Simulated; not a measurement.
Reactions of AlBCl₂H₂O, SMILES `B[O][Al]([Cl])[Cl]`.

Gas-phase electronic energies from the program, PBE0-D4/def2-TZVP geometries. CBS: MP2 limit from def2 TZ/QZ plus the TZ coupled-cluster correction, frozen cores. This one scheme is used for every species. Functionals use def2-TZVPP. def2 core potentials past Kr. For Ge, I outer-core shells are correlated without core-valence functions, which leaves a few kJ/mol of doubt a bond. Scalar relativity is left out up to krypton. One conformer a species, not always the lowest.

| reaction | CCSD(T)/CBS(def2) (kJ/mol) |
| --- | --- |
| `B[O][Al]([Cl])[Cl]` + `C=CN[SiH3]` → `BN([SiH3])C=C` + `[OH][Al]([Cl])[Cl]` | ? |
| `B[O][Al]([Cl])[Cl]` + `C=C[CH2][GeH3]` → `C=C[CH2][Al]([Cl])[Cl]` + `B[O][GeH3]` | 90 |
| `B[O][Al]([Cl])[Cl]` + GeH₄ → `[Cl][Al]([Cl])[GeH3]` + `BO` | 93 |
| `B[O][Al]([Cl])[Cl]` + `N=CF` → `BN=CF` + `[OH][Al]([Cl])[Cl]` | ? |
| `B[O][Al]([Cl])[Cl]` + `CCNC` → `CC[N](C)[Al]([Cl])[Cl]` + `BO` | 35 |
| `B[O][Al]([Cl])[Cl]` + HI → `[Cl][Al]([Cl])[I]` + `BO` | -21 |
| `B[O][Al]([Cl])[Cl]` + CH₃NH₂ → `C[NH][Al]([Cl])[Cl]` + `BO` | 32 |
| `B[O][Al]([Cl])[Cl]` + `CCO` → `CC[O][Al]([Cl])[Cl]` + `BO` | -6 |
| `B[O][Al]([Cl])[Cl]` + `CC(C)=CF` → `BC/C(C)=C\F` + `[OH][Al]([Cl])[Cl]` | ? |
| `B[O][Al]([Cl])[Cl]` + `C1N[SiH2]1` → `BN1C[SiH2]1` + `[OH][Al]([Cl])[Cl]` | -7 |

Task: Fill in the missing values. (Best estimate.)

Result: Computed: `B[O][Al]([Cl])[Cl]` + `C=CN[SiH3]` → `BN([SiH3])C=C` + `[OH][Al]([Cl])[Cl]`: -1.9 kJ/mol; `B[O][Al]([Cl])[Cl]` + `N=CF` → `BN=CF` + `[OH][Al]([Cl])[Cl]`: +26.3 kJ/mol; `B[O][Al]([Cl])[Cl]` + `CC(C)=CF` → `BC/C(C)=C\F` + `[OH][Al]([Cl])[Cl]`: +133.1 kJ/mol.

Largest T1 diagnostic: 0.015, for `BN=CF`.

Wall times of runs on species here (2 to 15 atoms): PBE0-D4/def2-TZVPP single point (24 runs), 0.35 to 8.5 s each on 2 to 4 threads, plus one NVIDIA H100 GPU for 2 of the runs; PBE0-D4/def2-TZVP vibrational analysis (21 runs), 3.6 s to 5 min each on 2 to 4 threads, plus one NVIDIA H100 GPU for 2 of the runs. They ran on various AMD EPYC, Arm Neoverse and Intel Xeon processors (where recorded). Some hosts and some GPUs were shared with other jobs. The program was a development build.
